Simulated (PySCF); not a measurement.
Highest orbital energy against ionisation energy along group 16

Calculated with PySCF 2.14, no spin-orbit coupling. Each cell gives −ε(HOMO) / ΔSCF in eV; NIST values include spin-orbit coupling, (s) semi-empirical, (t) theoretical.

```json
{"species": "O⁺ (aug-cc-pVDZ, non-relativistic)", "UHF": "36.167 / 34.560", "LDA": "26.478 / 35.613", "PBE": "26.405 / 35.330", "PBE0": "28.998 / 35.345", "r2SCAN": "27.328 / 35.511", "NIST (lowest levels)": "35.121"}
{"species": "S⁺ (aug-cc-pV(D+d)Z, non-relativistic)", "UHF": "23.459 / 22.722", "LDA": "17.917 / 23.416", "PBE": "17.936 / 23.326", "PBE0": "19.500 / 23.386", "r2SCAN": "18.489 / 23.526", "NIST (lowest levels)": "23.338"}
{"species": "Se⁺ (aug-cc-pVDZ-PP with ECP10MDF, ECP)", "UHF": "21.414 / 20.832", "LDA": "16.387 / 21.391", "PBE": "16.358 / 21.242", "PBE0": "17.806 / 21.345", "r2SCAN": "16.890 / 21.541", "NIST (lowest levels)": "21.196 ± 0.01"}
{"species": "Te⁺ (aug-cc-pVDZ-PP with ECP28MDF, ECP)", "UHF": "18.827 / 18.353", "LDA": "14.602 / 18.936", "PBE": "14.537 / 18.762", "PBE0": "15.796 / 18.859", "r2SCAN": "15.000 / 19.009", "NIST (lowest levels)": "18.6 ± 0.4"}
{"species": "Po⁺ (aug-cc-pVDZ-PP with ECP60MDF, ECP)", "UHF": "17.898 / 17.470", "LDA": "13.915 / 18.049", "PBE": "13.815 / 17.844", "PBE0": "15.015 / 17.941", "r2SCAN": "14.264 / 18.069", "NIST (lowest levels)": "19.3 ± 1.7 (s)"}
```

Task: How far is −ε(HOMO) from ΔSCF on average for each method, and why?

Result: UHF 0.77 eV; LDA -5.62 eV; PBE -5.49 eV; PBE0 -3.95 eV; r2SCAN -5.14 eV. Hartree-Fock orbital energies lack relaxation and so exceed the ΔSCF value; semilocal functionals have convex E(N) from self-interaction, so their HOMO lies far too high; exact exchange moves hybrids part of the way back.

Timing: 7 of the runs behind this (PySCF) took 0.05 to 0.86 s of wall time each (median 0.25 s), on one thread of various AMD EPYC and Arm Neoverse processors. The hosts were shared with other jobs. Work shared with other runs, such as the integrals, isn't counted.
